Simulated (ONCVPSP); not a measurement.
Plane-wave convergence, ONCV potential for Am

ONCVPSP 4.0.1 input, shortened (lines: element, Z, core and valence counts, functional; n l f; lmax; l rc ep ncon nbas qcut; lloc lpopt rc5 dvloc0; l nproj debl; icmod fcfact rcfact), Wu-Cohen, scalar-relativistic:

```
  Am 95.00   13    5  -118130      upf
    1    0    2.00
    2    0    2.00
    2    1    6.00
    3    0    2.00
    3    1    6.00
    3    2   10.00
    4    0    2.00
    4    1    6.00
    4    2   10.00
    4    3   14.00
    5    0    2.00
    5    1    6.00
    5    2   10.00
    5    3    7.00
    6    0    2.00
    6    1    6.00
    7    0    1.50
    7    1    0.50
    3
    0    1.95    0.00    4    7    5.60
    1    3.45    0.00    4    7    3.70
    2    3.70    0.16    4    8    2.60
    3    1.40    0.00    3    8   11.00
    4    4    0.95    4.00
    0    2    1.90
    1    3    2.00
    2    2    1.00
    3    1    2.50
    3    4.25    1.80
```

In the d channel the program set the typed energies aside and used -0.066, 0.934 Ha.

For each optimised wave give the share of its norm inside rc, the residual kinetic energy above qcut (Ha) and the cutoffs (Ha) for errors of 10, 1, 0.1 and 0.01 mHa per electron.

| wave | norm inside rc | residual KE | 10 mHa | 1 mHa | 0.1 mHa | 0.01 mHa |
| --- | --- | --- | --- | --- | --- | --- |
| 6s | 0.895 | 7.4e-05 | 10.3 | 13.0 | 15.4 | 32.0 |
| 7s | 0.045 | 3.7e-05 | 8.2 | 11.8 | 14.5 | 22.4 |
| 6p | 0.988 | 6.3e-06 | 3.9 | 5.0 | 5.9 | 7.3 |
| 7p | 0.084 | 1.2e-06 | 2.5 | 4.0 | 5.1 | 6.2 |
| p projector 3 | 0.145 | 9.9e-05 | 4.3 | 5.6 | 7.4 | 13.2 |
| d projector 1 | 0.632 | 2.3e-03 | 2.7 | 4.7 | 15.5 | 18.7 |
| d projector 2 | 0.291 | 1.9e-02 | 3.8 | 7.9 | 19.7 | 22.7 |
| 5f | 0.634 | 8.8e-06 | 41.5 | 49.0 | 54.8 | 60.3 |

The occupied waves need 49 Ha and 55 Ha for 1 and 0.1 mHa. Note: ghosts flagged at negative energy: s at -152.2 eV; GHOST(+) flagged for d at 7.2 eV, p at 38.7 eV. A true bound ghost makes a file unfit for plane-wave use.

Cost: the ONCVPSP run behind this took 6.8 s of wall time on one thread (processor not recorded).
